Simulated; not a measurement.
`C[CH2][Sn]([CH3])([Br])[N](C)C` → `CCN(C)C` + `[CH3][Sn][Br]`  (stannylene formation by 1,1-elimination)

Computed with an electronic-structure code on PBE0-D4/def2-TZVP structures; ΔE is electronic, products minus reactants. CCSD(T)/CBS is the MP2 limit (def2-TZVPP, def2-QZVPP) plus CCSD(T) − MP2 in def2-TZVPP, frozen cores. DFT in def2-TZVPP. B3LYP here is the variant with VWN-RPA as its local correlation; programs differ in this. Elements past krypton have def2 core potentials. For Br, Sn outer-core shells are correlated without core-valence functions, which leaves a few kJ/mol of doubt a bond. Scalar relativity is left out up to krypton. One conformer a species, not always the lowest.

Task: Is it downhill or uphill in electronic energy at CCSD(T)/CBS, and by how much? (An estimate is asked.)

Result: The calculation gave: Uphill: ΔE = +16.9 kcal/mol.

Task: What do these levels give: LDA (SPW92), PBE-D4, revPBE-D4, r2SCANh-D4, ωB97M-V, PBE-QIDH, BLYP, B3LYP, BHLYP, MP2/def2-SVP, CCSD/def2-SVP, CCSD/CBS(def2)? (Estimate.)

Result: the program gave: LDA (SPW92) 12.1, PBE-D4 9.6, revPBE-D4 7.8, r2SCANh-D4 12.6, ωB97M-V 12.4, PBE-QIDH 14.7, BLYP -1.7, B3LYP 1.8, BHLYP 5.1, MP2/def2-SVP 14.6, CCSD/def2-SVP 8.7, CCSD/CBS(def2) 15.0 kcal/mol.

Largest T1 diagnostic among the species: 0.012.

The D4 term adds +6.3 kcal/mol with B3LYP and +3.9 kcal/mol with PBE0; it sums over pairs of atoms, weighted by their polarisabilities, and B3LYP, whose exchange is more repulsive, gets the larger term. At CCSD(T), def2-SVP lies −7.1 kcal/mol from the extrapolated value and def2-TZVPP −1.4 kcal/mol.

Wall times of runs on species here (6 to 22 atoms): CCSD(T)/def2-SVP single point (3 runs), 2.9 to 24 s each on 2 to 6 threads, plus one NVIDIA H100 GPU for one of the runs; PBE0-D4/def2-TZVP vibrational analysis (2 runs), 57 s to 3.3 min each on 2 threads, plus one NVIDIA H100 GPU for one of the runs. The processor wasn't recorded. Some GPUs were shared, and the program was a development build.
